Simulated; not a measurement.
`FB(F)F` + `C[SeH]` → `C[Se]B(F)F` + H–F  (ligand exchange at a B–F bond)

Isolated molecules relaxed with PBE0-D4/def2-TZVP; ΔE leaves out vibrations. CCSD(T)/CBS adds triple-zeta CCSD(T) − MP2 to the extrapolated MP2 energy (def2 sets, frozen cores). This one scheme is used for every species. Functionals use def2-TZVPP. For Se outer-core shells are correlated without core-valence functions, which leaves a few kJ/mol of doubt a bond. Scalar relativity is left out up to krypton. One conformer a species, not always the lowest.

`FB(F)F`:

Z-matrix (Å, degrees):
```
B
F 1 1.311
F 1 1.311 2 120.0
F 1 1.311 2 120.0 3 -180.0
```

`C[SeH]`:

Z-matrix (Å, degrees):
```
C
Se 1 1.949
H 1 1.088 2 110.6
H 1 1.087 2 110.6 3 -123.3
H 1 1.089 2 106.0 3 118.4
H 2 1.468 1 95.4 3 61.7
```

`C[Se]B(F)F`:

Cartesian coordinates in Å:
```
C -0.301 -1.278 -0.015
Se -1.019 0.391 -0.730
B 0.316 1.593 -0.020
F 1.331 1.165 0.710
F 0.230 2.887 -0.261
H -0.961 -2.069 -0.364
H -0.302 -1.248 1.072
H 0.705 -1.441 -0.392
```

H–F:

Z-matrix (Å, degrees):
```
F
H 1 0.920
```

```json
{"level": "B2PLYP", "ΔE (kcal/mol)": "21.1"}
{"level": "CCSD/def2-SVP", "ΔE (kcal/mol)": "26.3"}
```

Q: What does CCSD(T)/CBS give? (Best estimate.)

A: the program gave: +18.3 kcal/mol. The listed levels differ from it by 2.8, 8.0 kcal/mol.

Largest T1 diagnostic among the species: 0.012.

From PBE to PBE0 (25 % exact exchange), in def2-TZVPP and without D4, ΔE moves by +1.2 kcal/mol. The D4 term adds −1.8 kcal/mol with B3LYP and −1.0 kcal/mol with PBE0; it sums over pairs of atoms, weighted by their polarisabilities, and B3LYP, whose exchange is more repulsive, gets the larger term. At CCSD(T), def2-SVP lies +7.2 kcal/mol from the extrapolated value and def2-TZVPP +1.5 kcal/mol.

B3LYP here is the variant with VWN-RPA as its local correlation; programs differ in this.

CCSD(T)/CBS has its own doubt, a few kJ/mol and more with outer-core shells, so smaller differences from it don't rank the levels.

Wall times of runs on species here (2 to 8 atoms): CCSD(T)/def2-SVP single point (4 runs), 0.15 to 6.5 s each; PBE0-D4/def2-TZVPP single point (4 runs), 0.15 to 2.3 s each; PBE0-D4/def2-TZVP relaxation (4 runs), 0.76 to 24 s each; CCSD(T)/def2-TZVPP single point (4 runs), 0.25 s to 2.2 min each; PBE0-D4/def2-TZVP vibrational analysis (4 runs), 1.2 s to 1.8 min each. They ran on 2 to 4 threads of Arm Neoverse V1 or Intel Xeon 6975P-C (where recorded). Some hosts were shared, and the program was a development build.
